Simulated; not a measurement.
`C[N](C)[Sn]([F])([F])[F]` + H₂O → `[OH][Sn]([F])([F])[F]` + `CNC` at 600 K and 1 bar (formal hydrolysis of the Sn–N bond).

Computed with an electronic-structure code on PBE0-D4/def2-TZVP structures; ΔE is electronic, products minus reactants. CCSD(T)/CBS is the MP2 limit (def2-TZVPP, def2-QZVPP) plus CCSD(T) − MP2 in def2-TZVPP, frozen cores. This one scheme is used for every species. Elements past krypton have def2 core potentials. For Sn outer-core shells are correlated without core-valence functions, which leaves a few kJ/mol of doubt a bond. One conformer a species, not always the lowest.

```
                   species  CCSD(T)/CBS energy (Eh)  H − E (kJ/mol)  S (J/(mol·K))
`C[N](C)[Sn]([F])([F])[F]`               -647.91583           312.4          547.0
                       H₂O                -76.37941            76.8          212.8
   `[OH][Sn]([F])([F])[F]`               -589.29279           104.2          437.8
                     `CNC`               -135.00321           284.6          333.5
```

H − E and S are ideal-gas, rigid-rotor, harmonic terms from PBE0-D4/def2-TZVP, for one conformer and one mirror image of each species. 1 Eh = 2625.50 kJ/mol, R = 8.31446 J/(mol·K).

Task: By hand: ΔE, ΔH, ΔS and ΔG.

Result: ΔE = (-589.29279) + (-135.00321) − (-647.91583) − (-76.37941) = -0.00076 Eh = -2.0 kJ/mol. Δ(H − E) = 104.2 + 284.6 − 312.4 − 76.8 = -0.4, so ΔH = -2.4 kJ/mol. ΔS = 437.8 + 333.5 − 547.0 − 212.8 = 11.5 J/(mol·K). ΔG = -2.4 − 600 × (11.5)/1000 = -9.3 kJ/mol.

Task: By hand: the equilibrium constant, and the temperature at which ΔG would vanish if ΔH and ΔS stayed fixed.

Result: log₁₀ K = −ΔG/(RT ln 10) = 0.8. ΔH and −TΔS have one sign here, so there is no such temperature. One of them is within its doubt of zero, so this could turn.

TΔS isn't small against ΔH here. A doubt of 5 kJ/mol in ΔE shifts log₁₀ K by 0.4 here. Other conformers and mirror images would add mixing entropy, several J/(mol·K) or more a flexible species. Modes under 60 cm⁻¹, often nearly free rotors, make the harmonic entropy too high. These are equilibria of isolated gas molecules and say nothing of rates. Largest T1 diagnostic: 0.015 (customary marks: 0.02 for closed shells, 0.045 for open ones).

Wall times of runs on species here (3 to 13 atoms): CCSD(T)/def2-QZVPP single point, 1.4 s on 2 threads; MP2/def2-QZVPP single point (3 runs), 9 to 14 s each on 2 to 4 threads, plus one NVIDIA H100 GPU for one of the runs; PBE0-D4/def2-TZVP relaxation (4 runs), 0.8 to 41 s each on 2 to 4 threads, plus one NVIDIA H100 GPU for one of the runs; PBE0-D4/def2-TZVP vibrational analysis (4 runs), 0.8 s to 1.9 min each on 2 to 4 threads, plus one NVIDIA H100 GPU for one of the runs. They ran on AMD EPYC 7R13 or Arm Neoverse V1 (where recorded). Some hosts and some GPUs were shared, so the times are rough. The program was a development build.
